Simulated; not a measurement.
Removal energies from the moscovium ion Mc21+, [Hg] 5f(5/2: 6, 7/2: 6) 6p(1/2: 2, 3/2: 0), by Delta-SCF beside the eigenvalue of the level emptied. All-electron calculation, Dirac Kohn-Sham, BLYP, spin-unpolarised, spherical densities, finite nucleus; Fermi nuclear charge, rms radius of each element as measured or else 0.836 A^(1/3) + 0.57 fm. Program: a radial shooting solver on a logarithmic mesh with Libxc functionals. Sub-shells are occupied by j as written (lower j first in brackets).

\begin{tabular}{lrrr}
removed from & final configuration & Delta-SCF (eV) & -eigenvalue (eV) \\ \hline
6p1/2 & [Hg] 5f(5/2: 6, 7/2: 6) 6p(1/2: 1, 3/2: 0) & 541.06 & 527.59 \\
5f7/2 & [Hg] 5f(5/2: 6, 7/2: 5) 6p(1/2: 2, 3/2: 0) & 541.55 & 524.39 \\
5f5/2 & [Hg] 5f(5/2: 5, 7/2: 6) 6p(1/2: 2, 3/2: 0) & 550.79 & 533.41 \\
6s1/2 & [Xe] 4f14 5d10 5f(5/2: 6, 7/2: 6) 6s1 6p(1/2: 2, 3/2: 0) & 588.47 & 574.57 \\
\end{tabular}

Time and hardware: 5 timed runs behind this took 0.14 s of wall time each, on one thread (processor not recorded).
